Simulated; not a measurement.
`CB(C)BN` + `[SiH3]C[SiH2]Cl` → `NBC[SiH2]Cl` + `CB(C)[SiH3]`  (redistribution)

Program: an electronic-structure code. Geometries: PBE0-D4/def2-TZVP. ΔE: electronic, gas phase. CCSD(T)/CBS is the MP2 limit (def2-TZVPP, def2-QZVPP) plus CCSD(T) − MP2 in def2-TZVPP, frozen cores. DFT in def2-TZVPP. B3LYP here is the variant with VWN-RPA as its local correlation; programs differ in this. One conformer a species, not always the lowest.

`CB(C)BN`:

```xyz
14

C     0.350    0.732    1.559
B     0.199   -0.165    0.278
C     0.076   -1.719    0.470
B     0.238    0.522   -1.262
N    -0.860    1.029   -1.955
H     0.751    0.209    2.432
H     0.889    1.671    1.414
H    -0.682    1.018    1.823
H     1.108   -2.096    0.402
H    -0.484   -2.245   -0.307
H    -0.292   -2.021    1.456
H     1.296    0.601   -1.840
H    -0.790    1.435   -2.873
H    -1.799    1.030   -1.596
```

`[SiH3]C[SiH2]Cl`:

Cartesian coordinates in Å:
```
Si -0.553 1.512 0.329
C 0.718 0.163 0.032
Si -0.007 -1.507 -0.326
Cl 1.493 -2.889 -0.624
H 0.120 2.808 0.606
H -1.421 1.671 -0.867
H -1.410 1.162 1.492
H 1.355 0.457 -0.808
H 1.361 0.084 0.915
H -0.827 -1.986 0.812
H -0.829 -1.476 -1.561
```

`NBC[SiH2]Cl`:

Cartesian coordinates in Å:
```
N 0.159 -1.182 1.627
B -0.452 -0.042 1.120
C -0.845 0.077 -0.395
Si 0.507 0.862 -1.402
Cl 2.148 -0.395 -1.446
H 0.454 -1.262 2.584
H 0.395 -1.982 1.063
H -0.639 0.872 1.875
H -1.061 -0.891 -0.862
H -1.723 0.720 -0.526
H 0.960 2.151 -0.825
H 0.099 1.072 -2.813
```

`CB(C)[SiH3]`:

Z-matrix (Å, degrees):
```
C
B 1 1.561
H 1 1.092 2 115.9
H 1 1.103 2 104.3 3 115.7
H 1 1.094 2 114.1 3 -129.1
C 2 1.560 1 120.7 3 153.1
Si 2 2.032 1 118.6 3 -25.5
H 6 1.094 2 114.5 1 17.0
H 6 1.093 2 114.8 1 145.5
H 6 1.103 2 105.1 1 -99.5
H 7 1.491 2 114.5 1 -162.0
H 7 1.493 2 111.8 1 -38.9
H 7 1.495 2 108.5 1 78.3
```

```json
{"level": "PBE-D4", "ΔE (kJ/mol)": "-25.3", "difference from CCSD(T)/CBS": "-5.8"}
{"level": "PBE0-D4", "ΔE (kJ/mol)": "-23.8", "difference from CCSD(T)/CBS": "-4.3"}
{"level": "B3LYP-D4", "ΔE (kJ/mol)": "-21.4", "difference from CCSD(T)/CBS": "-1.9"}
{"level": "ωB97X-V", "ΔE (kJ/mol)": "-20.1", "difference from CCSD(T)/CBS": "-0.6"}
{"level": "ωB97M-V", "ΔE (kJ/mol)": "-20.2", "difference from CCSD(T)/CBS": "-0.7"}
{"level": "B2PLYP", "ΔE (kJ/mol)": "-18.5", "difference from CCSD(T)/CBS": "1.0"}
{"level": "r2SCAN", "ΔE (kJ/mol)": "-22.9", "difference from CCSD(T)/CBS": "-3.4"}
{"level": "PBE0", "ΔE (kJ/mol)": "-22.2", "difference from CCSD(T)/CBS": "-2.7"}
{"level": "HF/def2-TZVPP", "ΔE (kJ/mol)": "-15.0", "difference from CCSD(T)/CBS": "4.5"}
{"level": "MP2/def2-TZVPP", "ΔE (kJ/mol)": "-19.1", "difference from CCSD(T)/CBS": "0.4"}
{"level": "CCSD/def2-TZVPP", "ΔE (kJ/mol)": "-19.3", "difference from CCSD(T)/CBS": "0.2"}
{"level": "CCSD(T)/def2-TZVPP", "ΔE (kJ/mol)": "-20.4", "difference from CCSD(T)/CBS": "-0.9"}
{"level": "MP2/def2-QZVPP", "ΔE (kJ/mol)": "-18.3", "difference from CCSD(T)/CBS": "1.2"}
{"level": "SCS-MP2/def2-QZVPP", "ΔE (kJ/mol)": "-16.5", "difference from CCSD(T)/CBS": "3.0"}
{"level": "HF/CBS(def2)", "ΔE (kJ/mol)": "-14.0", "difference from CCSD(T)/CBS": "5.5"}
{"level": "MP2/CBS(def2)", "ΔE (kJ/mol)": "-18.3", "difference from CCSD(T)/CBS": "1.2"}
{"level": "CCSD(T)/CBS", "ΔE (kJ/mol)": "-19.5", "difference from CCSD(T)/CBS": "0"}
```

Largest T1 diagnostic among the species: 0.012.

In def2-TZVPP, CCSD(T) changes the Hartree–Fock value by −5.4 kJ/mol (the triples alone add −1.1 kJ/mol) and MP2 changes it by −4.1 kJ/mol.

CCSD(T)/CBS has its own doubt, a few kJ/mol and more with outer-core shells, so smaller differences from it don't rank the levels.

Wall times of runs on species here (11 to 14 atoms): PBE-D4/def2-TZVPP single point (4 runs), 1.9 to 4.1 s each; B3LYP-D4/def2-TZVPP single point (4 runs), 3.5 to 8 s each; B97M-V/def2-TZVPP single point (2 runs), 7 to 14 s each; wB97M-V/def2-TZVPP single point (4 runs), 9 to 19 s each; PBE0-D4/def2-TZVP relaxation (4 runs), 23 to 66 s each; CCSD(T)/def2-TZVPP single point (4 runs), 86 s to 2.9 min each. They ran on 4 threads of Arm Neoverse V1 or Arm Neoverse V2 (where recorded). Some hosts were shared, so the times are rough. The program was a development build.
